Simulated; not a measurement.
Reaction (substitution at a C–O bond): `OBOCF` + `C=C(O)S` → `C=C(O)SCF` + `OBO`

Program: an electronic-structure code. Geometries: PBE0-D4/def2-TZVP. ΔE: electronic, gas phase. CCSD(T)/CBS is the MP2 limit (def2-TZVPP, def2-QZVPP) plus CCSD(T) − MP2 in def2-TZVPP, frozen cores. This one scheme is used for every species. Functionals use def2-TZVPP. B3LYP here is the variant with VWN-RPA as its local correlation; programs differ in this. One conformer a species, not always the lowest.

`OBOCF`:

Cartesian coordinates in Å:
```
O -0.869 -1.953 0.820
B -0.017 -0.967 0.475
O -0.470 0.073 -0.292
C 0.352 1.144 -0.580
F 0.178 2.120 0.364
H -1.763 -1.803 0.496
H 1.125 -1.027 0.828
H 0.057 1.558 -1.546
H 1.408 0.856 -0.566
```

`C=C(O)S`:

```xyz
8

C     0.071    0.766   -1.064
C     0.027    0.079    0.072
O     0.988    0.204    1.019
S    -1.322   -0.997    0.454
H     0.840    1.512   -1.216
H    -0.650    0.579   -1.845
H     0.619   -0.059    1.868
H    -0.573   -2.086    0.711
```

`C=C(O)SCF`:

Z-matrix (Å, degrees):
```
C
S 1 1.787
F 1 1.388 2 112.2
H 1 1.091 2 107.0 3 118.5
H 1 1.091 2 110.8 3 -120.5
C 2 1.765 1 100.0 3 76.5
O 6 1.351 2 117.1 1 -47.7
C 6 1.329 2 120.9 1 134.9
H 7 0.964 6 110.0 2 -9.8
H 8 1.083 6 120.1 2 172.1
H 8 1.079 6 120.4 2 -8.0
```

`OBO`:

Z-matrix (Å, degrees):
```
B
O 1 1.353
O 1 1.364 2 119.3
H 1 1.198 2 118.4 3 180.0
H 2 0.963 1 112.3 3 0.0
H 3 0.958 1 113.2 2 180.0
```

Is it downhill or uphill in electronic energy at CCSD(T)/CBS, and by how much? (An estimate is asked.)

Computed: Downhill: ΔE = -24.8 kJ/mol.

What do these levels give: PBE-D4, r2SCAN-D4, B3LYP-D4, B2PLYP, PBE, B3LYP, HF/def2-TZVPP, CCSD/def2-TZVPP, CCSD(T)/def2-TZVPP, MP2/def2-QZVPP, HF/CBS(def2), CCSD/CBS(def2)? (An estimate is asked.)

The program gave: PBE-D4 -28.6, r2SCAN-D4 -26.1, B3LYP-D4 -22.1, B2PLYP -20.4, PBE -25.8, B3LYP -17.5, HF/def2-TZVPP -1.0, CCSD/def2-TZVPP -16.2, CCSD(T)/def2-TZVPP -19.7, MP2/def2-QZVPP -29.2, HF/CBS(def2) -0.6, CCSD/CBS(def2) -21.3 kJ/mol.

Largest T1 diagnostic among the species: 0.013.

The D4 term adds −4.6 kJ/mol with B3LYP and −2.5 kJ/mol with PBE0; it sums over pairs of atoms, weighted by their polarisabilities, and B3LYP, whose exchange is more repulsive, gets the larger term. From PBE to PBE0 (25 % exact exchange), in def2-TZVPP and without D4, ΔE moves by +3.8 kJ/mol.

Wall times of runs on species here (6 to 11 atoms): PBE-D4/def2-TZVPP single point (4 runs), 2 to 3 s each on 2 to 4 threads; B3LYP-D4/def2-TZVPP single point (4 runs), 2.8 to 3.9 s each on 2 to 4 threads; r2SCAN-D4/def2-TZVPP single point (4 runs), 2.9 to 5.5 s each on 2 to 4 threads; CCSD(T)/def2-QZVPP single point, 23 s on one NVIDIA H100 GPU, with 2 threads; PBE0-D4/def2-TZVP relaxation (4 runs), 19 to 26 s each on 2 to 4 threads; PBE0-D4/def2-TZVP vibrational analysis (2 runs), 1.7 to 1.8 min each on 2 threads. They ran on various AMD EPYC, Arm Neoverse and Intel Xeon processors. The hosts and some GPUs were shared with other jobs. The program was a development build.
